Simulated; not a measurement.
Species: Ag I. Configuration: [Kr] 4d8 5s1 5d2 (not the ground configuration). Method: scalar-relativistic Kohn-Sham, LDA (Slater exchange, Perdew-Wang correlation), spin-polarised, spherical densities, finite nucleus; open shells are filled with parallel spins first (spin-orbit coupling, left out, can overturn this in heavy ions); Fermi nuclear charge, rms radius 4.5454 fm; computed with a radial shooting solver on a logarithmic mesh with Libxc functionals.

Normalised radial functions P(r) = r R(r), r in bohr:

| r | 4p down | 4d up |
|---|---|---|
| 0.001256 | 0.0012 | 0.0000 |
| 0.001462 | 0.0015 | 0.0000 |
| 0.001715 | 0.0020 | 0.0000 |
| 0.001997 | 0.0026 | 0.0000 |
| 0.002343 | 0.0035 | 0.0000 |
| 0.00275 | 0.0047 | 0.0000 |
| 0.003201 | 0.0061 | 0.0000 |
| 0.003757 | 0.0081 | 0.0001 |
| 0.004409 | 0.0108 | 0.0001 |
| 0.005132 | 0.0141 | 0.0001 |
| 0.006023 | 0.0187 | 0.0002 |
| 0.007011 | 0.0244 | 0.0003 |
| 0.008228 | 0.0321 | 0.0005 |
| 0.009656 | 0.0421 | 0.0009 |
| 0.01124 | 0.0542 | 0.0013 |
| 0.01319 | 0.0703 | 0.0020 |
| 0.01548 | 0.0906 | 0.0031 |
| 0.01802 | 0.1142 | 0.0047 |
| 0.02115 | 0.1443 | 0.0072 |
| 0.02462 | 0.1780 | 0.0107 |
| 0.02889 | 0.2186 | 0.0160 |
| 0.0339 | 0.2634 | 0.0239 |
| 0.03947 | 0.3078 | 0.0346 |
| 0.04632 | 0.3526 | 0.0504 |
| 0.05392 | 0.3881 | 0.0709 |
| 0.06328 | 0.4106 | 0.0998 |
| 0.07426 | 0.4082 | 0.1376 |
| 0.08645 | 0.3735 | 0.1825 |
| 0.1014 | 0.2946 | 0.2391 |
| 0.119 | 0.1678 | 0.3031 |
| 0.1386 | 0.0065 | 0.3664 |
| 0.1626 | -0.1919 | 0.4280 |
| 0.1893 | -0.3819 | 0.4713 |
| 0.2222 | -0.5455 | 0.4876 |
| 0.2607 | -0.6278 | 0.4594 |
| 0.3035 | -0.5957 | 0.3808 |
| 0.3562 | -0.4274 | 0.2384 |
| 0.418 | -0.1320 | 0.0396 |
| 0.4866 | 0.2255 | -0.1866 |
| 0.5711 | 0.6134 | -0.4374 |
| 0.6648 | 0.9198 | -0.6566 |
| 0.7802 | 1.1133 | -0.8344 |
| 0.9156 | 1.1451 | -0.9334 |
| 1.066 | 1.0397 | -0.9468 |
| 1.251 | 0.8351 | -0.8848 |
| 1.456 | 0.6085 | -0.7725 |
| 1.709 | 0.3882 | -0.6230 |
| 2.005 | 0.2181 | -0.4659 |
| 2.334 | 0.1108 | -0.3279 |
| 2.74 | 0.0466 | -0.2076 |
| 3.215 | 0.0164 | -0.1187 |
| 3.743 | 0.0050 | -0.0628 |
| 4.392 | 0.0012 | -0.0282 |
| 5.113 | 0.0002 | -0.0115 |
| 6 | 0.0000 | -0.0038 |
| 7.041 | 0.0000 | -0.0010 |
| 8.197 | 0.0000 | -0.0002 |
| 9.619 | 0.0000 | 0.0000 |
| 11.29 | 0.0000 | 0.0000 |
| 13.14 | 0.0000 | 0.0000 |
| 15.42 | 0.0000 | 0.0000 |
| 17.95 | 0.0000 | 0.0000 |
| 21.07 | 0.0000 | 0.0000 |

4p down: eigenvalue -74.952 eV, 2 radial nodes at r = 0.139, 0.443 bohr, <r> = 0.987 bohr, 90 % of the charge inside 1.46 bohr. 4d up: eigenvalue -23.925 eV, 1 radial node at r = 0.430 bohr, <r> = 1.27 bohr, 90 % of the charge inside 2.00 bohr.

Cost: the run behind this took 0.22 s of wall time on one thread (processor not recorded).
